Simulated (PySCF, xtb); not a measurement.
In(Cl)2(OH)(NH3) (Cl2H4InNO), SMILES N.[OH][In]([Cl])[Cl] (of its parts, which are bonded in the computed structure), neutral, multiplicity 1. One conformer was computed; it need not be the lowest.

Harmonic wavenumbers (cm⁻¹) from GFN2-xTB (xtb) at its own minimum, in rising order: 37, 63, 71, 82, 109, 126, 174, 258, 283, 320, 399, 411, 444, 683, 1149, 1469, 1482, 3375, 3392, 3404, 3664.

Q: What does PySCF with B3LYP-D3(BJ)/def2-SVP give at its own minimum? (Estimate from the structure and the level; the computed values follow.)

A: 63, 64, 93, 114, 125, 158, 161, 337, 348, 365, 585, 587, 605, 798, 1154, 1614, 1621, 3453, 3577, 3589, 3842. Paired by order, the mean absolute difference is 90 cm⁻¹ and the zero-point energies are 30.6 and 33.2 kcal/mol.
